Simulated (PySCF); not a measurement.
Precursor series Hf NH2-N(CH3)2. Isolated molecules, 0 K electronic values unless said otherwise. One relaxed conformer stands for each flexible species; it need not be the lowest.

The numbers are results of PBE-D3(BJ)/def2-TZVP // PBE-D3(BJ)/def2-SVP in PySCF, not measurements. 

| species | HOMO (eV) | coordination number | HOMO–LUMO gap (eV) |
|---|---|---|---|
| 0 of 4 NH2 replaced by N(CH3)2 ([Hf(NH2)4]) | -5.27 | 4 | 4.70 |
| 2 of 4 NH2 replaced by N(CH3)2 ([Hf(NH2)2(N(CH3)2)2]) | (withheld) | 6 | 4.16 |
| 3 of 4 NH2 replaced by N(CH3)2 ([Hf(NH2)(N(CH3)2)3]) | -4.61 | 7 | 4.13 |
| 4 of 4 NH2 replaced by N(CH3)2 ([Hf(N(CH3)2)4]) | (withheld) | (withheld) | 4.01 |

Question: Some entries are withheld; supply them.

Answer: 
- 2 of 4 NH2 replaced by N(CH3)2 ([Hf(NH2)2(N(CH3)2)2]), HOMO (eV): -4.67
- 4 of 4 NH2 replaced by N(CH3)2 ([Hf(N(CH3)2)4]), HOMO (eV): -4.56
- 4 of 4 NH2 replaced by N(CH3)2 ([Hf(N(CH3)2)4]), coordination number: 8
